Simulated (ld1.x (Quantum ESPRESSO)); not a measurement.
## Pseudopotential generation for Kr (Z = 36): TM semilocal, PBE, scalar-relativistic.

The input file (ld1.x (Quantum ESPRESSO) 7.5):

```
&input
   title='Kr', zed=36., rel=1, dft='PBE', iswitch=3,
   config='[Kr] 4d-2',
   nld=3, rlderiv=1.25, eminld=-4.0, emaxld=5.0, deld=0.02
 /
 &inputp
   pseudotype=1, tm=.true., lloc=1,
   nlcc=.false.,
   file_pseudopw='Kr.pp', file_wfcaegen='ae.wfc', file_wfcncgen='nc.wfc'
 /
3
4S  1  0   2.00   0.00  0.50  0.50  0.0
4D  3  2  -2.00   0.20  0.95  0.95  0.0
4P  2  1   6.00   0.00  1.15  1.15  0.0
 &test
   configts(1)='4s2 4p6'
 /
```

Command:

```bash
ld1.x < Kr.in > Kr.out
```

Output (shortened: banner, matrices, multipoles, cross overlaps and the repeated all-electron block are left out):

```
[... start of the log left out ...]
       Warning: n=2, l=1 expected 0 nodes, found 1
       Setting wfc to zero for this iteration
       (This warning will only be printed once per wavefunction)

     Message from routine run_pseudo:
     Warning: convergence not achieved
     Computing logarithmic derivative in   1.24951
     Computing the partial wave expansion
     R is outside the sphere for l=    0 j= 0.00
       no projector for channel:   1
     R is outside the sphere for l=    2 j= 0.00

     ---------------------- Testing the pseudopotential ----------------------

     Kr
     scalar relativistic calculation

     atomic number is 36.00   valence charge is  8.00
     dft =PBE   lsd =0 sic =0 latt =0  beta=0.20 tr2=1.0E-14
     mesh =1217 r(mesh) = 101.13751 xmin = -7.00 dx = 0.01250

     n l     nl             e AE (Ry)        e PS (Ry)    De AE-PS (Ry)
     1 0     4S   1( 2.00)       -1.69406       -1.69406        0.00000
     2 1     4P   1( 6.00)       -0.67967       -0.00000       -0.67967  !

     eps = 3.8E-04  iter =201

     Etot =   -5580.534668 Ry,   -2790.267334 Ha,  -75927.042157 eV
     Etotps =    -7.290372 Ry,      -3.645186 Ha,     -99.190566 eV

     Ekin =       3.599120 Ry,       1.799560 Ha,      48.968518 eV
     Encl =     -13.777588 Ry,      -6.888794 Ha,    -187.453633 eV
     Ehrt =       4.304796 Ry,       2.152398 Ha,      58.569734 eV
     Ecxc =      -1.416700 Ry,      -0.708350 Ha,     -19.275184 eV

     ---------------------- End of pseudopotential test ----------------------
```

The run took about 1.4 s on one core of a shared server CPU.
